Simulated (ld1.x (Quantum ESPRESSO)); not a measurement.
Pseudopotential generation for hydrogen (H): ultrasoft, PW91, non-relativistic.

H (Z = 1), ultrasoft, made with ld1.x (Quantum ESPRESSO) 7.5 (PW91, non-relativistic). Core none, reference 1s1. Waves: 1s (bound): rcut 0.70, rcutus 0.95 bohr; 1s channel at 0.05 Ry: rcut 0.70, rcutus 0.95 bohr; 2p channel at 0.4 Ry: rcut 0.60, rcutus 0.80 bohr; 2p channel at 1.35 Ry: rcut 0.60, rcutus 0.80 bohr. Local part: all-electron potential smoothed inside 0.68 bohr (lloc = -2). Core correction: none. Augmentation charge: PSQ, radius 0.45 bohr.

All-electron outer shells of the reference configuration (PW91, non-relativistic, ld1.x):

| shell | level (eV) | outermost node (bohr) | outermost maximum (bohr) |
| --- | --- | --- | --- |
| 1s | -6.55 | – | 1.03 |

Results:

* Cutoffs needed: 21 Ry and 40 Ry (the cutoffs (Ry, on a coarse ladder) from which the occupation-weighted sum of valence levels, in a spherical-Bessel basis at the reference potential, stays within 10 and 1 mRy of its value at 400 Ry)
* Ghost test: no extra level below or beside the all-electron valence levels (s, p, d, f tested) (spherical-Bessel basis up to 400 Ry, 20 bohr box)
* Lowest eigenvalue of the overlap operator: 0.99 (s channel)
* Density cutoff estimated by the generator: 1095 Ry

Generation and tests took about 0.3 s on one core of a shared server CPU.
